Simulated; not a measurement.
Reaction (ligand exchange at the Si–O bond): `CO[SiH2]O[SiH](O)O` + NH₃ → `CO[SiH2]N` + `O[SiH](O)O`

Isolated molecules relaxed with PBE0-D4/def2-TZVP; ΔE leaves out vibrations. CBS: MP2 limit from def2 TZ/QZ plus the TZ coupled-cluster correction, frozen cores. This one scheme is used for every species. DFT in def2-TZVPP. B3LYP here is the variant with VWN-RPA as its local correlation; programs differ in this. One conformer a species, not always the lowest.

(1) Is it downhill or uphill in electronic energy at CCSD(T)/CBS, and by how much? (An estimate is asked.)

(2) What do these levels give: r2SCAN-D4, B3LYP-D4, PBE, r2SCAN, PBE0, B3LYP, MP2/def2-TZVPP, HF/def2-QZVPP, SCS-MP2/def2-QZVPP, HF/CBS(def2), MP2/CBS(def2), CCSD/CBS(def2)? (Best estimate.)

Largest T1 diagnostic among the species: 0.012.

## Answers

(1) The program gave: Uphill: ΔE = +16.3 kcal/mol.

(2) Computed: r2SCAN-D4 15.8, B3LYP-D4 16.5, PBE 13.0, r2SCAN 15.4, PBE0 13.8, B3LYP 14.6, MP2/def2-TZVPP 16.1, HF/def2-QZVPP 16.9, SCS-MP2/def2-QZVPP 16.3, HF/CBS(def2) 16.9, MP2/CBS(def2) 16.0, CCSD/CBS(def2) 16.2 kcal/mol.

From PBE to PBE0 (25 % exact exchange), in def2-TZVPP and without D4, ΔE moves by +0.8 kcal/mol. The D4 term adds +1.9 kcal/mol with B3LYP and +1.1 kcal/mol with PBE0; it sums over pairs of atoms, weighted by their polarisabilities, and B3LYP, whose exchange is more repulsive, gets the larger term.

Wall times of runs on species here (4 to 15 atoms): PBE0-D4/def2-TZVPP single point (4 runs), 0.46 to 8.5 s each on 2 threads, plus one NVIDIA H100 GPU for one of the runs; PBE0-D4/def2-TZVP vibrational analysis (2 runs), 7.5 to 90 s each on 2 threads. The processor was AMD EPYC 7R13 (where recorded). Some hosts and some GPUs were shared, so the times are rough. The program was a development build.
